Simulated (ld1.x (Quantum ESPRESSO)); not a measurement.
# curium (Cm): TM pseudisation with PBE, non-relativistic reference atom.

The input file (ld1.x (Quantum ESPRESSO) 7.5):

```
&input
   title='Cm', zed=96., rel=0, dft='PBE', iswitch=3,
   config='[Rn] 5f7 6d1 7s1 7p1',
   nld=4, rlderiv=3.70, eminld=-4.0, emaxld=5.0, deld=0.02
 /
 &inputp
   pseudotype=2, tm=.true., lloc=-2, rcloc=3.30,
   nlcc=.true., new_core_ps=.true., rcore=0.75,
   file_pseudopw='Cm.UPF', file_wfcaegen='ae.wfc', file_wfcncgen='nc.wfc', file_beta='beta', file_chi='chi'
 /
4
7S  1  0   1.00   0.00  3.40  3.40  0.0
6P  2  1   6.00   0.00  1.95  1.95  0.0
6D  3  2   1.00   0.00  2.90  2.90  0.0
5F  4  3   7.00   0.00  1.15  1.15  0.0
 &test
   configts(1)='5f7 6p6 6d1 7s1 7p1'
 /
```

Command:

```bash
ld1.x < Cm.in > Cm.out
```

The program printed (shortened: banner, matrices, multipoles, cross overlaps and the repeated all-electron block are left out):

```
Program LD1 v.7.5
     --------------------------- All-electron run ----------------------------

     Cm

     atomic number is 96.00
     dft =PBE   lsd =0 sic =0 latt =0  beta=0.20 tr2=1.0E-14
     Exchange-correlation= PBE
                           (   1   4   3   4   0   0   0)
     mesh =1295 r(mesh) = 100.54967 a.u. xmin = -7.00 dx = 0.01250
     1 Ry =  13.60569312 eV

     n l     nl                  e(Ry)          e(Ha)          e(eV)
     1 0     1S 1( 2.00)     -8066.4544     -4033.2272   -109749.7030
     2 0     2S 1( 2.00)     -1411.3985      -705.6993    -19203.0552
     2 1     2P 1( 6.00)     -1367.5578      -683.7789    -18606.5720
     3 0     3S 1( 2.00)      -360.8008      -180.4004     -4908.9446
     3 1     3P 1( 6.00)      -339.1566      -169.5783     -4614.4613
     4 0     4S 1( 2.00)       -93.1729       -46.5864     -1267.6816
     4 1     4P 1( 6.00)       -83.0275       -41.5138     -1129.6471
     3 2     3D 1(10.00)      -298.7196      -149.3598     -4064.2867
     5 0     5S 1( 2.00)       -20.5396       -10.2698      -279.4557
     5 1     5P 1( 6.00)       -16.5003        -8.2501      -224.4979
     4 2     4D 1(10.00)       -64.0709       -32.0355      -871.7293
     6 0     6S 1( 2.00)        -2.9805        -1.4902       -40.5518
     5 2     5D 1(10.00)        -9.3791        -4.6895      -127.6090
     4 3     4F 1(14.00)       -37.6841       -18.8421      -512.7185
     6 1     6P 1( 6.00)        -1.8571        -0.9286       -25.2678
     5 3     5F 1( 7.00)        -1.1649        -0.5825       -15.8496
     6 2     6D 1( 1.00)        -0.3290        -0.1645        -4.4763
     7 0     7S 1( 1.00)        -0.3011        -0.1506        -4.0973
     7 1     7P 1( 1.00)        -0.1389        -0.0695        -1.8902

     final scf error:  4.5E-15 reached in  46 iterations

     Etot =  -56793.687824 Ry,  -28396.843912 Ha, -772717.487856 eV

     Ekin =   56782.687405 Ry,   28391.343703 Ha,  772567.819534 eV
     Encl = -134711.072729 Ry,  -67355.536365 Ha,-1832837.515820 eV
     Eh   =   22067.873204 Ry,   11033.936602 Ha,  300248.710693 eV
     Exc  =    -933.175704 Ry,    -466.587852 Ha,  -12696.502263 eV

     normalization and overlap integrals

     s(1S/1S) =  1.000000  <r> =   0.0157  <r2> =    0.0003  r(max) =   0.0104
     s(2S/2S) =  1.000000  <r> =   0.0658  <r2> =    0.0051  r(max) =   0.0563
     s(2P/2P) =  1.000000  <r> =   0.0555  <r2> =    0.0037  r(max) =   0.0439
     s(3S/3S) =  1.000000  <r> =   0.1633  <r2> =    0.0303  r(max) =   0.1531
     s(3P/3P) =  1.000000  <r> =   0.1547  <r2> =    0.0276  r(max) =   0.1420
     s(4S/4S) =  1.000000  <r> =   0.3457  <r2> =    0.1343  r(max) =   0.3323
     s(4P/4P) =  1.000000  <r> =   0.3444  <r2> =    0.1342  r(max) =   0.3281
     s(3D/3D) =  1.000000  <r> =   0.1338  <r2> =    0.0208  r(max) =   0.1106
     s(5S/5S) =  1.000000  <r> =   0.7049  <r2> =    0.5544  r(max) =   0.6691
     s(5P/5P) =  1.000000  <r> =   0.7319  <r2> =    0.6004  r(max) =   0.6860
     s(4D/4D) =  1.000000  <r> =   0.3389  <r2> =    0.1317  r(max) =   0.3121
     s(6S/6S) =  1.000000  <r> =   1.5802  <r2> =    2.7873  r(max) =   1.4343
     s(5D/5D) =  1.000000  <r> =   0.8047  <r2> =    0.7341  r(max) =   0.7303
     s(4F/4F) =  1.000000  <r> =   0.3225  <r2> =    0.1208  r(max) =   0.2653
     s(6P/6P) =  1.000000  <r> =   1.7759  <r2> =    3.5471  r(max) =   1.5654
     s(5F/5F) =  1.000000  <r> =   1.1178  <r2> =    1.5030  r(max) =   0.8699
     s(6D/6D) =  1.000000  <r> =   2.7726  <r2> =    9.1406  r(max) =   2.1131
     s(7S/7S) =  1.000000  <r> =   4.4547  <r2> =   22.3644  r(max) =   3.8503
     s(7P/7P) =  1.000000  <r> =   5.7369  <r2> =   37.3921  r(max) =   4.8825

     ------------------------ End of All-electron run ------------------------

     --------------------- Generating NC pseudopotential ---------------------

      Generating local potential from pseudized AE potential:
      Matching radius rcloc =   3.3000
      Enforcing V''(0)=0 (lloc=-2)

      Local pseudo, rcloc= 3.273 Estimated cut-off energy=     3.20 Ry

      Computing core charge for nlcc:

       r > 0.76 : true rho core
      Core charge pseudized with two Bessel functions
      Integrated core pseudo-charge :  30.41

      Wfc   7S  rcut= 3.441  Using Troullier-Martins method

      Wfc   6P  rcut= 1.936  Using Troullier-Martins method

      Wfc   6D  rcut= 2.888  Using Troullier-Martins method

      Wfc   5F  rcut= 1.145  Using Troullier-Martins method

     ------------------- End of pseudopotential generation -------------------

     Computing logarithmic derivative in   3.68556
     Computing logarithmic derivative in   3.68556
     Computing the partial wave expansion
     R is outside the sphere for l=    0 j= 0.00
     R is outside the sphere for l=    1 j= 0.00
     R is outside the sphere for l=    2 j= 0.00
     R is outside the sphere for l=    3 j= 0.00

     ---------------------- Testing the pseudopotential ----------------------

     Cm

     atomic number is 96.00   valence charge is 16.00
     dft =PBE   lsd =0 sic =0 latt =0  beta=0.20 tr2=1.0E-14
     mesh =1295 r(mesh) = 100.54967 xmin = -7.00 dx = 0.01250

     n l     nl             e AE (Ry)        e PS (Ry)    De AE-PS (Ry)
     4 3     5F   1( 7.00)       -1.16493       -1.16493        0.00000
     2 1     6P   1( 6.00)       -1.85715       -1.85715        0.00000
     3 2     6D   1( 1.00)       -0.32900       -0.32900        0.00000
     1 0     7S   1( 1.00)       -0.30115       -0.30115        0.00000
     3 1     7P   1( 1.00)       -0.13893       -0.13250       -0.00643  !

     eps = 8.5E-15  iter = 17

     Etot =  -56793.687824 Ry,  -28396.843912 Ha, -772717.487856 eV
     Etotps =  -233.400919 Ry,    -116.700459 Ha,   -3175.581274 eV

     Ekin =     135.204659 Ry,      67.602330 Ha,    1839.553105 eV
     Encl =    -262.557869 Ry,    -131.278934 Ha,   -3572.281787 eV
     Ehrt =     130.510015 Ry,      65.255007 Ha,    1775.679207 eV
     Ecxc =    -111.501531 Ry,     -55.750765 Ha,   -1517.055610 eV
     (Ecc =     -85.377373 Ry,     -42.688687 Ha,   -1161.618343 eV)
     Epseu=    -125.056193 Ry,     -62.528097 Ha,   -1701.476189 eV

     ---------------------- End of pseudopotential test ----------------------
```

ld1.x takes every shell without a wave as core, so the model core holds the 7p electrons as well and exchange and correlation see them twice. This cancels in the reference configuration, but the file is broken for other ones, and its errors say nothing about a proper core correction.

Generation and configuration tests took about 3.4 s on one core of a shared server CPU.

Transferability test of the new file with ld1.x, input:

```
&input
   title='Cm', zed=96., rel=0, dft='PBE', iswitch=2,
   config='[Rn] 5f7 6d1 7s1 7p1'
 /
 &test
   file_pseudo='Cm.UPF', nconf=8,
   configts(1)='5f7 6p6 6d1 7s1 7p1',
   configts(2)='5f7 6p6 6d1 7s2 7p0',
   configts(3)='5f7 6p6 6d1 7s1 7p0',
   configts(4)='5f7 6p6 6d1 7s0 7p0',
   configts(5)='5f7 6p6 6d1 7s0 7p1',
   configts(6)='5f6 6p6 6d2 7s2 7p0',
   configts(7)='5f7 6p6 6d2 7s0 7p0',
   configts(8)='5f7 6p6 6d1.5 7s1.5 7p0'
 /
```

```bash
ld1.x < Cm.test.in > Cm.test.out
```

Pseudopotential blocks of its output, shortened (energy terms left out; the distinct warnings before each block abridged to one line each):

```
     ---------------------- Testing the pseudopotential ----------------------

     n l     nl             e AE (Ry)        e PS (Ry)    De AE-PS (Ry)
     4 3     5F   1( 7.00)       -1.16493       -1.16493       -0.00000
     2 1     6P   1( 6.00)       -1.85715       -1.85715        0.00000
     3 2     6D   1( 1.00)       -0.32900       -0.32900        0.00000
     1 0     7S   1( 1.00)       -0.30115       -0.30115        0.00000
     3 1     7P   1( 1.00)       -0.13893       -0.13250       -0.00643  !

     eps = 2.2E-15  iter = 22

     Etot =  -56793.687826 Ry,  -28396.843913 Ha, -772717.487882 eV
     Etotps =  -233.400919 Ry,    -116.700459 Ha,   -3175.581272 eV

     ---------------------- End of pseudopotential test ----------------------

          ---------------------- Testing the pseudopotential ----------------------

     n l     nl             e AE (Ry)        e PS (Ry)    De AE-PS (Ry)
     4 3     5F   1( 7.00)       -1.09119       -1.09687        0.00568  !
     2 1     6P   1( 6.00)       -1.78431       -1.78518        0.00088
     3 2     6D   1( 1.00)       -0.26896       -0.26719       -0.00177
     1 0     7S   1( 2.00)       -0.26164       -0.26012       -0.00152
     3 1     7P   1( 0.00)       -0.10525       -0.10071       -0.00454

     eps = 4.6E-15  iter = 18

     Etot =  -56793.847161 Ry,  -28396.923581 Ha, -772719.655754 eV
     Etotps =  -233.565027 Ry,    -116.782513 Ha,   -3177.814081 eV
     dEtot_ae =      -0.159336 Ry
     dEtot_ps =      -0.164108 Ry,   Delta E=       0.004773 Ry

     ---------------------- End of pseudopotential test ----------------------

          Warning: n=4, l=3 expected 0 nodes, found 1
     ---------------------- Testing the pseudopotential ----------------------

     n l     nl             e AE (Ry)        e PS (Ry)    De AE-PS (Ry)
     4 3     5F   1( 7.00)       -1.51563       -1.51260       -0.00303
     2 1     6P   1( 6.00)       -2.20722       -2.20360       -0.00361
     3 2     6D   1( 1.00)       -0.66899       -0.66736       -0.00163
     1 0     7S   1( 1.00)       -0.59903       -0.60693        0.00790  !
     3 1     7P   1( 0.00)       -0.40240       -0.40641        0.00401

     eps = 9.3E-15  iter = 11

     Etot =  -56793.420044 Ry,  -28396.710022 Ha, -772713.844520 eV
     Etotps =  -233.134903 Ry,    -116.567451 Ha,   -3171.961941 eV
     dEtot_ae =       0.267782 Ry
     dEtot_ps =       0.266016 Ry,   Delta E=       0.001766 Ry

     ---------------------- End of pseudopotential test ----------------------

          ---------------------- Testing the pseudopotential ----------------------

     n l     nl             e AE (Ry)        e PS (Ry)    De AE-PS (Ry)
     4 3     5F   1( 7.00)       -2.01054       -1.99690       -0.01364  !
     2 1     6P   1( 6.00)       -2.69689       -2.68801       -0.00888  !
     3 2     6D   1( 1.00)       -1.12596       -1.12355       -0.00241
     1 0     7S   1( 0.00)       -0.97391       -0.99104        0.01714  !
     3 1     7P   1( 0.00)       -0.73472       -0.74858        0.01386  !

     eps = 2.6E-16  iter = 10

     Etot =  -56792.636433 Ry,  -28396.318216 Ha, -772703.182952 eV
     Etotps =  -232.339244 Ry,    -116.169622 Ha,   -3161.136454 eV
     dEtot_ae =       1.051393 Ry
     dEtot_ps =       1.061675 Ry,   Delta E=      -0.010282 Ry

     ---------------------- End of pseudopotential test ----------------------

          ---------------------- Testing the pseudopotential ----------------------

     n l     nl             e AE (Ry)        e PS (Ry)    De AE-PS (Ry)
     4 3     5F   1( 7.00)       -1.58511       -1.58003       -0.00508  !
     2 1     6P   1( 6.00)       -2.27506       -2.27456       -0.00049
     3 2     6D   1( 1.00)       -0.72450       -0.72659        0.00209
     1 0     7S   1( 0.00)       -0.63717       -0.64554        0.00838  !
     3 1     7P   1( 1.00)       -0.43883       -0.43951        0.00068

     eps = 7.6E-15  iter = 16

     Etot =  -56793.222455 Ry,  -28396.611228 Ha, -772711.156191 eV
     Etotps =  -232.931721 Ry,    -116.465861 Ha,   -3169.197516 eV
     dEtot_ae =       0.465371 Ry
     dEtot_ps =       0.469197 Ry,   Delta E=      -0.003827 Ry

     ---------------------- End of pseudopotential test ----------------------

          ---------------------- Testing the pseudopotential ----------------------

     n l     nl             e AE (Ry)        e PS (Ry)    De AE-PS (Ry)
     4 3     5F   1( 6.00)       -1.42610       -1.45299        0.02689  !
     2 1     6P   1( 6.00)       -1.95131       -1.93167       -0.01964  !
     3 2     6D   1( 2.00)       -0.34280       -0.32363       -0.01917  !
     1 0     7S   1( 2.00)       -0.27605       -0.26467       -0.01138  !
     3 1     7P   1( 0.00)       -0.10785       -0.10066       -0.00719  !

     eps = 3.4E-15  iter = 21

     Etot =  -56792.894939 Ry,  -28396.447469 Ha, -772706.700106 eV
     Etotps =  -232.578458 Ry,    -116.289229 Ha,   -3164.391120 eV
     dEtot_ae =       0.792887 Ry
     dEtot_ps =       0.822461 Ry,   Delta E=      -0.029574 Ry

     ---------------------- End of pseudopotential test ----------------------

          ---------------------- Testing the pseudopotential ----------------------

     n l     nl             e AE (Ry)        e PS (Ry)    De AE-PS (Ry)
     4 3     5F   1( 7.00)       -1.34012       -1.32964       -0.01048  !
     2 1     6P   1( 6.00)       -2.04582       -2.03947       -0.00635  !
     3 2     6D   1( 2.00)       -0.55042       -0.55195        0.00154
     1 0     7S   1( 0.00)       -0.52684       -0.54438        0.01754  !
     3 1     7P   1( 0.00)       -0.34597       -0.36255        0.01658  !

     eps = 4.3E-15  iter = 12

     Etot =  -56793.466493 Ry,  -28396.733247 Ha, -772714.476501 eV
     Etotps =  -233.168406 Ry,    -116.584203 Ha,   -3172.417782 eV
     dEtot_ae =       0.221332 Ry
     dEtot_ps =       0.232512 Ry,   Delta E=      -0.011180 Ry

     ---------------------- End of pseudopotential test ----------------------

          ---------------------- Testing the pseudopotential ----------------------

     n l     nl             e AE (Ry)        e PS (Ry)    De AE-PS (Ry)
     4 3     5F   1( 7.00)       -1.01544       -1.01615        0.00071
     2 1     6P   1( 6.00)       -1.71495       -1.71326       -0.00170
     3 2     6D   1( 1.50)       -0.22159       -0.21980       -0.00179
     1 0     7S   1( 1.50)       -0.23688       -0.23874        0.00186
     3 1     7P   1( 0.00)       -0.09052       -0.08936       -0.00116

     eps = 4.0E-15  iter = 12

     Etot =  -56793.845070 Ry,  -28396.922535 Ha, -772719.627295 eV
     Etotps =  -233.561946 Ry,    -116.780973 Ha,   -3177.772165 eV
     dEtot_ae =      -0.157244 Ry
     dEtot_ps =      -0.161028 Ry,   Delta E=       0.003784 Ry

     ---------------------- End of pseudopotential test ----------------------
```
